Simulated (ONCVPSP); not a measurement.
What one change does to a pseudopotential (Np, ONCV)

- Element: neptunium
- Generator: ONCVPSP 4.0.1
- Type: optimised norm-conserving Vanderbilt (ONCV)
- Functional: PBEsol
- Relativity: scalar-relativistic
- Frozen core: [Xe] 4f14 5d10
- Valence charge: 15
- Reference configuration: 5f4 6s2 6p6 6d1 7s2
- Partial waves: 6s+7s: rc 2.50 bohr, ncon 4, nbas 7, qcut 4.4 1/bohr, 2 projectors; 6p: rc 3.05 bohr, ncon 5, nbas 8, qcut 4.7 1/bohr, 2 projectors, debl 0.5 Ha; 6d: rc 3.95 bohr, ncon 5, nbas 9, qcut 3.4 1/bohr, 3 projectors, debl 3.4 Ha; 5f: rc 1.95 bohr, ncon 4, nbas 9, qcut 9.6 1/bohr, 2 projectors, debl 0.6 Ha
- Local potential: polynomial inside 1.50 bohr (lpopt 5, dvloc0 0 Ha)
- Core correction: polynomial model core, fcfact 0.3

In the p channel the program set the typed energies aside and used -0.882, 0.250 Ha.

All-electron outer shells of the reference configuration (PBEsol, scalar-relativistic, ld1.x):

```
shell  level (eV)  outermost node (bohr)  outermost maximum (bohr)
   5d     -104.61                   0.42                      0.78
   6s      -50.01                   0.76                      1.32
   6p      -24.01                   0.87                      1.58
   7s       -4.34                   1.71                      3.42
   5f       -4.29                   0.43                      1.02
   6d       -2.29                   1.05                      2.35
```

Change: d: qcut 2.5.

Cutoffs: the cutoffs (Ha) at which the residual kinetic energy of the hardest occupied pseudo-wave falls to 1 and 0.1 mHa per electron; they do not see the model core or the augmentation charge, which bear on the density cutoff. Errors are all-electron minus pseudo energies relative to the spin-unpolarised reference configuration.

**Question.** What does the change do?

**Answer.** The potential gets neither clearly harder nor softer (34 Ha and 38 Ha → 34 Ha and 38 Ha); both files keep a bound ghost (s); of the 3 tests that both files solve, the error grows in 0 and shrinks in 1 by more than 15 % and 0.3 meV (median size 22.4 → 21.0 meV).

| quantity | base | changed |
| --- | --- | --- |
| cutoff, loose | 34 Ha | 34 Ha |
| cutoff, tight | 38 Ha | 38 Ha |
| loose cutoff by channel | s 7.1 Ha, p 4.9 Ha, d 4.3 Ha, f 34 Ha | s 7.1 Ha, p 4.9 Ha, d 7.6 Ha, f 34 Ha |
| bound ghosts | s | s |
| GHOST(+) flags under 300 eV | p at 64.0 eV, d at 192.9 eV, d at 200.7 eV | p at 64.0 eV, d at 99.1 eV, d at 193.9 eV |
| tests with a reliable result | 3 of 4 | 3 of 4 |
| error for 5f4 6s2 6p6 6d1 7s1, meV [ΔE 6.86 eV] | -22 | -21 |
| error for 5f4 6s2 6p6 6d1 7s0, meV [ΔE 19.09 eV] | -118 | -112 |
| error for 5f4 6s2 6p6 6d1.5 7s1.5, meV [ΔE 1.04 eV] | -3.4 | -0.2 |
| s: phases at 2.54 bohr within 0.05 rad from the reference energy up to (Ha; the scan ends near 5) | 4.3 | 4.3 |
| p: phases at 3.09 bohr within 0.05 rad from the reference energy up to (Ha; the scan ends near 5) | 2.1 | 2.1 |
| d: phases at 4.00 bohr within 0.05 rad from the reference energy up to (Ha; the scan ends near 5) | 0.0 | 0.1 |
| f: phases at 1.97 bohr within 0.05 rad from the reference energy up to (Ha; the scan ends near 5) | to the end of the scan | to the end of the scan |
| rms error of d²Exc/dni dnj with the model core, mHa | 1.40 | 1.44 |

 A true bound ghost makes a file unfit for plane-wave use even where its test errors are small: the radial tests pick states by their node count and pass the ghost by.

The phases are scanned on a grid, which can step over a narrow ghost, so a range of agreement may be shorter than given.

Timing: two timed runs behind this took 7.4 s of wall time each, on one thread (processor not recorded).
